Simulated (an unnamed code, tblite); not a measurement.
Spin states of Co(PH2)(CO)4 (C₄H₂CoO₄P), each relaxed with r2SCAN-D4/def2-SVP in the unnamed code. Electronic energies in the gas phase.

The xTB rows come from tblite. LC-ωPBE has ω = 0.4 bohr⁻¹. HSE06 is defined as in plane-wave codes, on full-range PBE exchange.

Singlet geometry:

```xyz
12

Co   -0.262   -0.297    0.080
P     1.032    1.183   -1.278
H     0.759    2.410   -0.593
H     2.297    1.045   -0.620
C    -1.180   -1.355    1.164
O    -1.773   -2.038    1.867
C    -1.669    0.452   -0.731
O    -2.565    0.946   -1.252
C     0.582    0.562    1.383
O     1.116    1.104    2.246
C     0.563   -1.595   -0.837
O     1.100   -2.418   -1.428
```

Triplet geometry:

```xyz
12

Co   -0.166    0.559   -0.097
P     0.605   -2.084    0.353
H     1.875   -2.734    0.243
H    -0.103   -3.261    0.758
C    -0.676    2.276   -0.446
O    -0.997    3.355   -0.665
C     1.244    0.521   -1.231
O     2.132    0.549   -1.961
C     0.181    0.768    1.662
O     0.390    0.949    2.778
C    -1.734   -0.224   -0.550
O    -2.750   -0.675   -0.844
```

Run but left out: HF/STO-3G (singlet: restricted singlet, unstable in another Hartree–Fock run and untested here).

Only these spin states were relaxed.

Task: Estimate which spin state lies lowest at each of these levels, and by how much: GFN1-xTB; GFN2-xTB; PBE-D4/def2-TZVP; r2SCAN-D4/def2-TZVP; PBE0-D4/def2-TZVP; HSE06-D4/def2-TZVP; LC-ωPBE/def2-TZVP.

Result: 
```
              level  triplet − singlet (kJ/mol)  lowest of these
           GFN1-xTB                       234.9          singlet
           GFN2-xTB                       175.5          singlet
   PBE-D4/def2-TZVP                       172.1          singlet
r2SCAN-D4/def2-TZVP                       154.6          singlet
  PBE0-D4/def2-TZVP                       142.3          singlet
 HSE06-D4/def2-TZVP                       142.6          singlet
  LC-ωPBE/def2-TZVP                       143.9          singlet
```

Change of the triplet − singlet gap on mixing in exact exchange, in kJ/mol: PBE to PBE0 (25 % exact exchange) -29.8. The xTB methods have no spin-polarisation term.

```csv
state,donor atoms,mean metal–ligand distance (Å),range (Å),Mulliken spin on the metal (PBE0)
singlet,5,1.903,1.77–2.39,0
triplet,5,2.008,1.81–2.79,1.01
```

⟨S²⟩ at PBE0-D4/def2-TZVP: singlet 0.00 (pure 0.00), triplet 2.07 (pure 2.00).

Run times: 16 timed runs behind this (inputs of 12 atoms), on 1 to 2 threads of AMD EPYC 7R13, plus one NVIDIA H100 GPU for 12 of the runs. For example: LC-wPBE/def2-TZVP single point in the unnamed code (2 runs), 6.5 to 12 s each on one NVIDIA H100 GPU, with 2 threads; PBE0-D4/def2-TZVP single point in the unnamed code (2 runs), 7 to 12 s each on one NVIDIA H100 GPU, with 2 threads; r2SCAN-D4/def2-SVP relaxation in the unnamed code (2 runs), 16 to 33 s each on one NVIDIA H100 GPU, with 2 threads. Each time covers all that its run computed. The hosts and some GPUs were shared, so the times are rough. The unnamed code was a development build.
